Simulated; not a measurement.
Results of a calculation; reference values are marked as such.
All-electron atom: Sm7+ in [Kr] 4d10 4f2 5s1 5p6 (not the ground configuration).

Code: a radial shooting solver on a logarithmic mesh with Libxc functionals. Model: scalar-relativistic Kohn-Sham, BLYP, spin-polarised, spherical densities, finite nucleus; open shells are filled with parallel spins first (spin-orbit coupling, left out, can overturn this in heavy ions); Fermi nuclear charge, rms radius 5.0819 fm.

Energy parts (hartree):
| part | energy |
|---|---|
| total | -10414.1298 |
| kinetic | 11132.4861 |
| electron-nucleus | -25108.0031 |
| Hartree | 3792.9123 |
| exchange-correlation | -231.5251 |

Orbitals (lengths in bohr, moments of r in powers of bohr; <r^-3> diverges for s and p1/2; r(90%) holds 90 % of the orbital's charge):
| orbital | occ. | eigenvalue (hartree) | <r> | <r^-3> | r(90%) |
|---|---|---|---|---|---|
| 1s up | 1 | -1719.819 | 0.02274 | - | 0.0411 |
| 1s down | 1 | -1719.814 | 0.02274 | - | 0.0411 |
| 2s up | 1 | -284.8514 | 0.09702 | - | 0.150 |
| 2s down | 1 | -284.8476 | 0.09702 | - | 0.150 |
| 2p up | 3 | -254.6045 | 0.08548 | 10160 | 0.139 |
| 2p down | 3 | -254.6009 | 0.08548 | 10160 | 0.139 |
| 3s up | 1 | -66.10048 | 0.2551 | - | 0.374 |
| 3s down | 1 | -66.06312 | 0.2550 | - | 0.374 |
| 3p up | 3 | -56.64508 | 0.2534 | 2100 | 0.379 |
| 3p down | 3 | -56.60785 | 0.2533 | 2102 | 0.379 |
| 3d up | 5 | -43.82393 | 0.2311 | 284.8 | 0.360 |
| 3d down | 5 | -43.79442 | 0.2310 | 285.1 | 0.360 |
| 4s up | 1 | -16.72202 | 0.5733 | - | 0.822 |
| 4s down | 1 | -16.63530 | 0.5733 | - | 0.821 |
| 4p up | 3 | -13.57383 | 0.6042 | 479.4 | 0.876 |
| 4p down | 3 | -13.48773 | 0.6041 | 479.1 | 0.876 |
| 4d up | 5 | -9.14744 | 0.6500 | 55.55 | 0.970 |
| 4d down | 5 | -9.06104 | 0.6499 | 55.52 | 0.969 |
| 5s up | 1 | -5.15357 | 1.254 | - | 1.77 |
| 5s down | 0 | -5.07919 | 1.260 | - | 1.78 |
| 4f up | 2 | -4.30389 | 0.7525 | 8.750 | 1.21 |
| 5p up | 3 | -4.22071 | 1.381 | 98.02 | 1.96 |
| 4f down | 0 | -4.21586 | 0.7542 | 8.744 | 1.21 |
| 5p down | 3 | -4.15633 | 1.391 | 95.88 | 1.98 |

The highest occupied level is 5p down at -113.10 eV. The configuration is held as typed, so some empty levels lie below it. The spin density at the nucleus is 330.5 e/bohr^3 (1s 1.1, 2s 0.1, 3s -5.0, 4s 1.2, 5s 333.1). Summed over all electrons, <r^2> = 25.41 bohr^2, which gives a Langevin (diamagnetic) susceptibility term of -20.1 x 10^-6 cm^3/mol. The density falls to 0.001 e/bohr^3 at r = 2.85 bohr.

Run time: the run behind this took 0.31 s (wall time) on one thread (processor not recorded).
